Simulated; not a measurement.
Species: neutral mercury. Configuration: [Xe] 4f14 5d8 6s2 5f2 (not the ground configuration).

Method: Dirac Kohn-Sham, LDA (Slater exchange, Perdew-Wang correlation), spin-unpolarised, spherical densities, finite nucleus; open shells fill j = l - 1/2 first; Fermi nuclear charge, rms radius 5.4648 fm; computed with a radial shooting solver on a logarithmic mesh with Libxc functionals.

Energy parts (eV):
part                       energy
total                  -534573.81
kinetic                 616107.86
electron-nucleus      -1346931.52
Hartree                 206097.53
exchange-correlation     -9847.67

Orbitals (lengths in bohr, moments of r in powers of bohr; r(max) is where P^2 peaks; r(90%) holds 90 % of the orbital's charge):
orbital  occ.  eigenvalue (eV)   r(max)  r(90%)      <r>
1s1/2       2        -82951.11  0.01023  0.0304  0.01661
2s1/2       2        -14709.78  0.05941   0.109  0.06930
2p1/2       2        -14123.45  0.04362  0.0951  0.05694
2p3/2       4        -12177.98  0.05112   0.107  0.06561
3s1/2       2        -3506.073   0.1672   0.265   0.1803
3p1/2       2        -3240.167   0.1558   0.257   0.1705
3p3/2       4        -2809.338   0.1711   0.279   0.1864
3d3/2       4        -2365.537   0.1330   0.252   0.1622
3d5/2       6        -2273.133   0.1371   0.259   0.1670
4s1/2       2        -786.4660   0.3764   0.573   0.3994
4p1/2       2        -672.2715   0.3742   0.583   0.4012
4p3/2       4        -567.9800   0.4055   0.632   0.4357
4d3/2       4        -380.4595   0.3976   0.661   0.4426
4d5/2       6        -361.0096   0.4072   0.677   0.4539
4f5/2       6        -119.3677   0.3636   0.766   0.4789
4f7/2       8        -115.1666   0.3682   0.777   0.4856
5s1/2       2        -138.7117   0.8270    1.28   0.8982
5p1/2       2        -100.6220   0.8702    1.39   0.9641
5p3/2       4         -81.8243   0.9485    1.53    1.057
5d3/2       4         -29.6978    1.122    2.06    1.358
5d5/2       4         -27.5755    1.156    2.13    1.404
5f5/2       2          -0.6078    9.068    15.6    10.33
5f7/2       0          -0.6072    9.074    15.6    10.34
6s1/2       2         -20.3516    2.019    3.29    2.280

The highest occupied level is 5f5/2 at -0.608 eV. The electron density at the nucleus is 2.314e+06 e/bohr^3. The density falls to 0.001 e/bohr^3 at r = 3.93 bohr.

Run on one thread of a shared host, so times are rough (Arm Neoverse N1): 0.24 s of CPU time, 0.24 s wall, 15 iterations on 2440 mesh points.
